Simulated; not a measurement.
W V, configuration [Kr] 4d10 4f14 5s2 5p5.75 5d2 6d0.25 (fractional occupations, a model configuration). Method: Dirac Kohn-Sham, PBE, spin-unpolarised, spherical densities, finite nucleus; open shells fill j = l - 1/2 first; Fermi nuclear charge, rms radius 5.3658 fm; computed with a radial shooting solver on a logarithmic mesh with Libxc functionals.

Spin-orbit splittings of the eigenvalues, e(l+1/2) - e(l-1/2), with zeta = 2 splitting/(2l+1) and mean radii in bohr:

shell,occ.,splitting (eV),zeta (eV),<r> j=l-1/2,<r> j=l+1/2
2p,6,1353,901.8,0.06365,0.07161
3p,6,292.5,195.0,0.1905,0.2053
3d,10,63.62,25.45,0.1797,0.1842
4p,6,67.77,45.18,0.4546,0.4878
4d,10,12.49,4.996,0.5047,0.5161
4f,14,2.248,0.6423,0.5992,0.6084
5p,5.75,10.30,6.865,1.155,1.246
5d,2,1.116,0.4462,1.626,1.663
6p,0,1.875,1.250,2.770,2.934
6d,0.25,0.2510,0.1004,3.858,3.909

Cost: the run behind this took 0.18 s of wall time on one thread (processor not recorded).
